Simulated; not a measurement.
Results at the PBE0-D4/def2-TZVP geometry: HOMO energy (B3LYP/def2-TZVPP) -7.40 eV; size of the dipole moment (B3LYP/def2-TZVPP) 0.12 D; HOMO–LUMO gap (PBE/def2-TZVPP) 7.10 eV.

Which molecule gave them?
A. `C=CC(C)C`
B. `C[C@H]1C[C@@H]1C`
C. `COC(N)[SiH3]`
D. `CBCS`

B. The others give `C=CC(C)C`: -7.14, 0.45, 5.63; `CBCS`: -7.34, 1.63, 5.40; `COC(N)[SiH3]`: -6.81, 1.66, 5.42.

B3LYP here is the variant with VWN-RPA as its local correlation; programs differ in this.

Wall-clock time of a run on species here: PBE0-D4/def2-TZVP vibrational analysis, 3.7 min. It ran on 2 threads of Arm Neoverse V1. Shared host; development build.
